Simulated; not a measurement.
```yaml
crystal:
  periodic: [false, false, false]
  atoms:
    - {symbol: Ti, position_ang: [-1.331394, -0.001070, -0.872825]}
    - {symbol: O, position_ang: [-1.134697, 0.914625, 0.579975]}
    - {symbol: C, position_ang: [-0.867059, 0.990204, 2.039003]}
    - {symbol: C, position_ang: [-0.278592, -0.176573, 2.555980]}
    - {symbol: C, position_ang: [-2.343685, 1.370975, 2.559257]}
    - {symbol: H, position_ang: [-0.245724, 2.004972, 2.095241]}
    - {symbol: H, position_ang: [-0.858909, -1.042265, 2.260281]}
    - {symbol: H, position_ang: [-0.199895, -0.152638, 3.591892]}
    - {symbol: H, position_ang: [0.686428, -0.493563, 1.989013]}
    - {symbol: H, position_ang: [-2.852620, 2.267008, 2.090077]}
    - {symbol: H, position_ang: [-3.054288, 0.590979, 2.327330]}
    - {symbol: H, position_ang: [-2.384055, 1.406217, 3.654869]}
    - {symbol: O, position_ang: [0.201339, -1.005987, -1.235139]}
    - {symbol: C, position_ang: [1.353825, -1.022513, -1.708789]}
    - {symbol: C, position_ang: [2.222684, 0.219669, -0.974707]}
    - {symbol: C, position_ang: [1.661387, -1.225544, -3.018469]}
    - {symbol: H, position_ang: [1.996735, -1.838216, -0.971807]}
    - {symbol: H, position_ang: [1.721941, 1.230883, -1.664441]}
    - {symbol: H, position_ang: [3.347279, 0.242070, -1.240118]}
    - {symbol: H, position_ang: [2.073070, 0.384385, -0.077947]}
    - {symbol: H, position_ang: [0.893961, -2.222225, -3.401533]}
    - {symbol: H, position_ang: [1.114786, -0.527944, -3.557585]}
    - {symbol: H, position_ang: [2.743003, -1.396596, -3.466013]}
    - {symbol: Cl, position_ang: [-1.545794, 1.299715, -2.790663]}
    - {symbol: Cl, position_ang: [-3.164131, -1.442435, -0.676564]}
basis:
  gaussian: {orbitals: 6-31G}
hamiltonian: {xc: {name: wB97}}
scf: {omitted_lower_state_checks: [starts]}
output: {forces: true}
```

```sh
$ dft run in.yaml --threads 2 --pin off --events-out ev --progress --plain --max-ram 32768MiB --backend cuda --devices 0, --max-vram 18GiB
```

It prints (some lines left out):

```
Functional definition: wB97
2609 factors; their error is unknown
830 factors; integrals over basis functions are off by at most 1.9e-5 eV
mean field evaluation 1: about -58683.1977 eV, gradient 7.8e1 eV
mean field evaluation 2: about -58371.5675 eV, gradient 4.5e2 eV
mean field evaluation 4: about -58698.5130 eV, gradient 1.6e1 eV
mean field evaluation 8: about -58699.0766 eV, gradient 1.4e-1 eV
mean field evaluation 16: about -58698.9311 eV, gradient 9.4e-4 eV
mean field -58698.93105904 eV, -2157.1459288552 hartree, gradient 6.4e-5 eV, S^2 0.000000; 0 other end points of the search recorded, 0 dependent functions left out
reference -58698.93103897 eV, -2157.1459281178 hartree; 61, 61 occupied and 94, 94 virtual orbitals, 2609 factors
Total energy: -58698.93103897 eV, -2157.1459281178 hartree
Atom 0 at    -1.331394    -0.001070    -0.872825 Å, force     0.965491    -1.474822    -1.584154 eV/Å
Atom 1 at    -1.134697     0.914625     0.579975 Å, force     0.542363    -0.933703    -0.211480 eV/Å
Atom 2 at    -0.867059     0.990204     2.039003 Å, force    -3.257816     7.555052    -1.730336 eV/Å
Atom 3 at    -0.278592    -0.176573     2.555980 Å, force     2.702013    -4.120988    -2.518958 eV/Å
Atom 4 at    -2.343685     1.370975     2.559257 Å, force     0.451876    -0.087725     0.094510 eV/Å
Atom 5 at    -0.245724     2.004972     2.095241 Å, force    -0.895113    -2.349577     0.219331 eV/Å
Atom 6 at    -0.858909    -1.042265     2.260281 Å, force    -0.934244    -0.431875     0.366836 eV/Å
Atom 7 at    -0.199895    -0.152638     3.591892 Å, force     0.605937    -0.033448     2.069128 eV/Å
Atom 8 at     0.686428    -0.493563     1.989013 Å, force    -0.922294     1.154304     1.421764 eV/Å
Atom 9 at    -2.852620     2.267008     2.090077 Å, force     1.399039    -0.531007     0.538754 eV/Å
Atom 10 at    -3.054288     0.590979     2.327330 Å, force    -0.021664    -0.977405    -0.435942 eV/Å
Atom 11 at    -2.384055     1.406217     3.654869 Å, force     0.274056     0.520809     0.026353 eV/Å
Atom 12 at     0.201339    -1.005987    -1.235139 Å, force   -11.190456     2.021779     2.446658 eV/Å
Atom 13 at     1.353825    -1.022513    -1.708789 Å, force    13.063758    -0.778909     9.467856 eV/Å
Atom 14 at     2.222684     0.219669    -0.974707 Å, force     0.543056     1.353225   -14.584848 eV/Å
Atom 15 at     1.661387    -1.225544    -3.018469 Å, force    -0.576768    -5.494639    -7.649808 eV/Å
Atom 16 at     1.996735    -1.838216    -0.971807 Å, force    -1.504865     0.925488    -2.134781 eV/Å
Atom 17 at     1.721941     1.230883    -1.664441 Å, force     1.615109    -2.537338     2.286614 eV/Å
Atom 18 at     3.347279     0.242070    -1.240118 Å, force    -1.832330    -0.377118     0.371433 eV/Å
Atom 19 at     2.073070     0.384385    -0.077947 Å, force    -1.931349     1.156925     9.666841 eV/Å
Atom 20 at     0.893961    -2.222225    -3.401533 Å, force     2.752501     2.333679     1.071507 eV/Å
Atom 21 at     1.114786    -0.527944    -3.557585 Å, force    -0.516978     2.323318    -1.914105 eV/Å
Atom 22 at     2.743003    -1.396596    -3.466013 Å, force    -2.378956     0.492939     1.617841 eV/Å
Atom 23 at    -1.545794     1.299715    -2.790663 Å, force     0.072433    -0.511617     1.055595 eV/Å
Atom 24 at    -3.164131    -1.442435    -0.676564 Å, force     0.975201     0.802651     0.043390 eV/Å
Dipole moment:     0.812916     0.166019     1.051189 e Å
Checks for a lower state left out: starts
```

It took 12 s on 2 threads of AMD EPYC 7R13 on a shared host and a share (18 GiB) of an NVIDIA H100 80GB HBM3, peak host memory 1 GiB.

The 6-31G sets use Cartesian d functions.
